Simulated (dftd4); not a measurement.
CH2NO, charge -1, singlet, geometry from GFN2-xTB (a state made from the parent by changing its charge); D4 for tpss (dftd4).

Input for dftd4:
```
$ dftd4 mol.xyz --func tpss --charge -1 --json dftd4.json --noedisp --grad

# file mol.xyz
5

N      0.89461821    -0.77000683    -0.05385205
C     -0.27414061    -0.22065679     0.04968248
O     -0.64358705     0.97086377     0.00844482
H      1.60645784    -0.03987476    -0.19427966
H     -1.07524524    -1.01304683     0.20559058
```

What the program printed (banner, timings and long lists left out):

```
                    ____  _____ _____     ____  _  _
      -------------|  _ \|  ___|_   _|---|  _ \| || |------------
     |             | | | | |_    | | ___ | | | | || |_           |
     |             | |_| |  _|   | ||___|| |_| |__   _|          |
     |             |____/|_|     |_|     |____/   |_|            |
     |             ===================================           |
     |            E. Caldeweyher, S. Ehlert & S. Grimme          |
     |          Mulliken Center for Theoretical Chemistry        |
     |                    University of Bonn                     |
      -----------------------------------------------------------

Rational (Becke-Johnson) damping: tpss-D4-ATM
---------------------
  s6         1.0000
  s8         1.7660
  s9         1.0000
  a1         0.4282
  a2         4.5426
 alp        16.0000
--------------------

Dispersion energy:      -3.3522718662738E-03 Eh

Gradient norm:           2.1914568756571E-04 Eh/a0
--------------------------------------------------
     #    Z           dE/dx      dE/dy      dE/dz
--------------------------------------------------
     1    7 N     1.148E-04 -7.711E-05 -8.489E-06
     2    6 C    -4.046E-05 -3.334E-05  7.389E-06
     3    8 O    -1.046E-04  1.013E-04  5.478E-06
     4    1 H    -1.151E-05 -3.280E-05  3.796E-06
     5    1 H     4.174E-05  4.198E-05 -8.174E-06
--------------------------------------------------

Virial:
--------------------------------------------------
      component           x          y          z
--------------------------------------------------
          x       2.225E-04 -4.211E-04  3.291E-06
          y      -4.211E-04  2.340E-04  3.468E-05
          z       3.291E-06  3.468E-05 -2.924E-06
--------------------------------------------------

[Info] Dispersion results written to 'dftd4.txt'
[Info] JSON dump of results written to 'dftd4.json'
```
